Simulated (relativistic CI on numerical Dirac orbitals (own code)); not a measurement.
# No⁴⁺: 5d photoemission

Computed with this model: Dirac-Coulomb-Breit CI, separate exchange-only KLI orbitals for each configuration, model QED, valence Slater integrals scaled by 0.8, multiplet model of photoemission in the sudden approximation; configurations [Rn] 5f12 → [Xe] 4f14 5d9 5f12 6s2 6p6; 80 K; Lorentzian 0.8 eV and Gaussian 0.6 eV FWHM. Energies are those of the free ion, without screening or charge transfer. The energies are binding energies and can lie tens of eV above those of solids. S is read from ⟨S²⟩ = S(S + 1).

Field parameters in Wybourne normalisation; cubic f-shell fields have B⁴₄ = √(5/14) B⁴₀ and B⁶₄ = −√(7/2) B⁶₀. The field is a parameter set, without covalency.

free ion: ground-state S = 0.98, centroid 213.70 eV. Peaks (eV, height): 201.3 (100), 204.1 (71), 205.3 (38), 206.6 (35), 208.2 (23), 209.1 (23), 211.7 (53), 213.0 (32), 214.3 (36), 224.0 (51), 225.9 (77), 227.9 (16), 230.0 (56).

D4h, B20 = 7920, B40 = -4910, B44 = 2910, B60 = -280, B64 = 3410 cm⁻¹: ground-state S = 0.97, centroid 213.70 eV. Peaks (eV, height): 201.4 (100), 204.3 (65), 206.9 (35), 208.5 (25), 209.2 (24), 211.8 (52), 214.4 (34), 224.2 (56), 226.1 (70), 230.1 (50).

Oh, B40 = -1740, B60 = 2140 cm⁻¹: ground-state S = 0.98, centroid 213.70 eV. Peaks (eV, height): 201.3 (100), 204.2 (66), 205.4 (37), 206.8 (31), 208.4 (23), 209.1 (22), 211.8 (50), 213.1 (30), 214.4 (33), 224.1 (53), 226.0 (70), 228.0 (15), 230.1 (52).

Strongest unbroadened transitions for free ion:

| Energy (eV) | Relative strength |
| --- | --- |
| 201.18 | 100.0 |
| 201.56 | 17.7 |
| 201.96 | 21.8 |
| 204.11 | 60.7 |
| 205.39 | 26.4 |
| 206.53 | 24.6 |
| 207.20 | 15.9 |
| 208.12 | 11.3 |
| 209.12 | 10.8 |
| 211.50 | 11.2 |
| 211.72 | 20.1 |
| 211.81 | 19.0 |
| 213.17 | 14.8 |
| 214.37 | 34.4 |
| 223.98 | 54.3 |
| 225.47 | 46.6 |
| 226.15 | 64.7 |
| 230.03 | 66.3 |
